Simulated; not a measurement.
Species: Gd L. Configuration: [He] 2s2 2p5.75 3s2 3p3 4f0.25 (fractional occupations, a model configuration).

Calculated with a radial shooting solver on a logarithmic mesh with Libxc functionals: scalar-relativistic Kohn-Sham, LDA (Slater exchange, Perdew-Wang correlation), spin-unpolarised, spherical densities, finite nucleus; Fermi nuclear charge, rms radius 5.1569 fm.

Energy parts (eV):
part                      energy
total                 -239777.59
kinetic                261437.41
electron-nucleus      -524391.32
Hartree                 26541.05
exchange-correlation    -3364.73

Orbitals (lengths in bohr, moments of r in powers of bohr; r(max) is where P^2 peaks):
orbital  occ.  eigenvalue (eV)      <r^4>   r(max)
1s          2        -53525.90  1.141e-06  0.01393
2s          2        -11567.02  0.0001695  0.07853
2p       5.75        -10695.54  0.0001242  0.06340
3s          2        -4583.928   0.004663   0.2112
3p          3        -4319.294   0.004457   0.2043
4f       0.25        -2134.642    0.02701   0.3076

The highest occupied level is 4f at -2134.6 eV. Summed over all electrons, <r^2> = 0.3769 bohr^2, which gives a Langevin (diamagnetic) susceptibility term of -0.298 x 10^-6 cm^3/mol. The density falls to 0.001 e/bohr^3 at r = 0.79 bohr.

Time and hardware: the run behind this needed 0.07 s of wall time on one thread (processor not recorded).
